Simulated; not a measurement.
Consider the formal exchange of groups at the Si–O bond: `O=CO[SiH2]F` + `NC[SiH](Cl)Cl` → `F[SiH2][SiH](Cl)Cl` + `NCOC=O`.

Calculated with an electronic-structure code (gas phase, PBE0-D4/def2-TZVP geometries, no zero-point term in ΔE). CCSD(T)/CBS is the MP2 limit (def2-TZVPP, def2-QZVPP) plus CCSD(T) − MP2 in def2-TZVPP, frozen cores. Functionals use def2-TZVPP. B3LYP here is the variant with VWN-RPA as its local correlation; programs differ in this. Each species was taken in one conformer, which may not be the lowest.

`O=CO[SiH2]F`:

```xyz
8

O     0.981    0.818    1.422
C     1.218   -0.205    0.855
O     0.481   -0.707   -0.146
Si   -0.917    0.061   -0.656
F    -0.536    1.403   -1.411
H     2.068   -0.863    1.082
H    -1.795    0.368    0.486
H    -1.500   -0.876   -1.631
```

`NC[SiH](Cl)Cl`:

Z-matrix (Å, degrees):
```
C
Si 1 1.874
N 1 1.458 2 114.9
H 1 1.095 2 108.6 3 -122.7
H 1 1.095 2 108.6 3 122.7
Cl 2 2.053 1 108.4 3 58.6
Cl 2 2.052 1 108.4 3 -58.7
H 2 1.480 1 116.0 3 180.0
H 3 1.013 1 110.5 2 -59.1
H 3 1.013 1 110.6 2 59.1
```

`F[SiH2][SiH](Cl)Cl`:

```xyz
8

F    -1.988   -0.480   -1.145
Si   -0.399   -0.607   -0.979
Si    0.290    0.468    0.986
Cl   -0.167    2.462    0.891
Cl    2.327    0.224    1.058
H     0.256    0.039   -2.143
H    -0.049   -2.048   -0.920
H    -0.271   -0.058    2.251
```

`NCOC=O`:

Cartesian coordinates in Å:
```
N -1.793 -0.061 0.020
C -0.469 0.267 0.361
O 0.484 -0.401 -0.526
C 1.765 -0.152 -0.286
O 2.192 0.560 0.578
H -2.042 0.241 -0.911
H -1.988 -1.047 0.117
H -0.240 -0.045 1.380
H -0.298 1.340 0.274
H 2.391 -0.701 -1.006
```

```json
{"level": "PBE-D4", "ΔE (kJ/mol)": "127.2", "difference from CCSD(T)/CBS": "-27.0"}
{"level": "r2SCAN-D4", "ΔE (kJ/mol)": "144.0", "difference from CCSD(T)/CBS": "-10.2"}
{"level": "B3LYP-D4", "ΔE (kJ/mol)": "144.1", "difference from CCSD(T)/CBS": "-10.1"}
{"level": "PBE0", "ΔE (kJ/mol)": "133.4", "difference from CCSD(T)/CBS": "-20.8"}
{"level": "MP2/def2-TZVPP", "ΔE (kJ/mol)": "164.1", "difference from CCSD(T)/CBS": "9.9"}
{"level": "CCSD/def2-TZVPP", "ΔE (kJ/mol)": "154.1", "difference from CCSD(T)/CBS": "-0.1"}
{"level": "CCSD(T)/def2-TZVPP", "ΔE (kJ/mol)": "152.7", "difference from CCSD(T)/CBS": "-1.5"}
{"level": "MP2/def2-QZVPP", "ΔE (kJ/mol)": "165.4", "difference from CCSD(T)/CBS": "11.2"}
{"level": "HF/CBS(def2)", "ΔE (kJ/mol)": "155.3", "difference from CCSD(T)/CBS": "1.1"}
{"level": "CCSD/CBS(def2)", "ΔE (kJ/mol)": "155.6", "difference from CCSD(T)/CBS": "1.4"}
{"level": "CCSD(T)/CBS", "ΔE (kJ/mol)": "154.2", "difference from CCSD(T)/CBS": "0"}
```

Largest T1 diagnostic among the species: 0.015.

From PBE to PBE0 (25 % exact exchange), in def2-TZVPP and without D4, ΔE moves by +9.0 kJ/mol. The D4 term adds +4.6 kJ/mol with B3LYP and +2.3 kJ/mol with PBE0; it sums over pairs of atoms, weighted by their polarisabilities, and B3LYP, whose exchange is more repulsive, gets the larger term.

CCSD(T)/CBS has its own doubt, a few kJ/mol and more with outer-core shells, so smaller differences from it don't rank the levels.

Wall times of runs on species here (8 to 10 atoms): PBE-D4/def2-TZVPP single point (4 runs), 1.9 to 3 s each; PBE0-D4/def2-TZVPP single point (4 runs), 2.4 to 4.1 s each; r2SCAN-D4/def2-TZVPP single point (4 runs), 3.4 to 6.5 s each; MP2/def2-QZVPP single point (4 runs), 13 to 25 s each; PBE0-D4/def2-TZVP vibrational analysis (3 runs), 92 s to 1.7 min each; CCSD(T)/def2-TZVPP single point (4 runs), 59 s to 3.2 min each. They ran on 2 to 4 threads of various AMD EPYC, Arm Neoverse and Intel Xeon processors. The hosts were shared with other jobs. The program was a development build.
